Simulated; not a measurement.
`[OH][Ga]([Br])[O][SiH3]` + `C[O][Mg][NH2]` → `[NH2][Mg][O][SiH3]` + `C[O][Ga]([OH])[Br]`  (redistribution)

Gas-phase electronic energies from the program, PBE0-D4/def2-TZVP geometries. CCSD(T)/CBS adds triple-zeta CCSD(T) − MP2 to the extrapolated MP2 energy (def2 sets, frozen cores). Functionals use def2-TZVPP. B3LYP here is the variant with VWN-RPA as its local correlation; programs differ in this. For Br, Ga, Mg outer-core shells are correlated without core-valence functions, which leaves a few kJ/mol of doubt a bond. Scalar relativity is left out up to krypton. One conformer a species, not always the lowest.

```
           level  ΔE (kcal/mol)  difference from CCSD(T)/CBS
          PBE-D4           -5.6                          0.4
    CAM-B3LYP-D4           -4.8                          1.2
             PBE           -5.8                          0.2
           B3LYP           -5.2                          0.8
           BHLYP           -4.8                          1.2
         LC-ωPBE           -5.1                          0.9
CCSD(T)/def2-SVP           -4.3                          1.7
  MP2/def2-TZVPP           -5.7                          0.3
    HF/CBS(def2)           -4.3                          1.7
   MP2/CBS(def2)           -5.9                          0.1
     CCSD(T)/CBS           -6.0                            0
```

Largest T1 diagnostic among the species: 0.012.

Leaving LDA and LC-ωPBE aside and taking each functional with its dispersion term where it has one, the values, not all of them listed here, spread over 1.8 kcal/mol, from B97M-V to BHLYP-D4. In def2-TZVPP, CCSD(T) changes the Hartree–Fock value by −1.4 kcal/mol (the triples alone add −0.3 kcal/mol) and MP2 changes it by −1.4 kcal/mol. At CCSD(T), def2-SVP lies +1.6 kcal/mol from the extrapolated value and def2-TZVPP +0.3 kcal/mol.

CCSD(T)/CBS has its own doubt, a few kJ/mol and more with outer-core shells, so smaller differences from it don't rank the levels.

Wall-clock times of runs on species here (9 atoms): PBE-D4/def2-TZVPP single point (4 runs), 2.2 to 7 s each on 2 to 4 threads; BHLYP-D4/def2-TZVPP single point (4 runs), 2.4 to 12 s each on 2 to 4 threads; B97M-V/def2-TZVPP single point (4 runs), 8 to 21 s each on 2 to 4 threads; PBE0-D4/def2-TZVP vibrational analysis (4 runs), 56 s to 9.2 min each on 2 to 4 threads, plus one NVIDIA H100 GPU for 2 of the runs. They ran on AMD EPYC 7R13 or Arm Neoverse N1 (where recorded). Some hosts and some GPUs were shared, so the times are rough. The program was a development build.
